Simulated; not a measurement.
Exchange energies: the exact (Fock) value of the Kohn-Sham orbitals and density-functional approximations, as 100 (|E| - |E exact|)/|E exact|, negative where the magnitude is too small. Species: Li+ [He]; Fr4+ [Hg] 6p3. All-electron calculation, non-relativistic Kohn-Sham, exchange-only B88, spin-polarised, spherical densities, point nucleus. Program: a radial shooting solver on a logarithmic mesh with Libxc functionals. Every spin shell is full or empty, so the densities are truly spherical. Functionals are evaluated on that one density, not self-consistently.

functional,Li+,Fr4+
exact (hartree),-1.64007,-393.245
LDA,-13.89,-3.71
B88,-0.18,+0.02
PBEsol,-5.76,-1.78
RPBE,+0.37,-0.26
PW86,+0.51,-0.46
AM05,-10.66,-3.52
SOGGA,-5.98,-1.79
APBE,+0.25,+0.19
TPSS,+0.36,-0.48
r2SCAN,+0.38,-0.23
MS2,+0.52,-0.70
TASK,+0.38,-1.78

Of two timed runs behind this, the shorter needed 0.11 s of wall time and the longer 0.43 s, on one thread (processor not recorded).
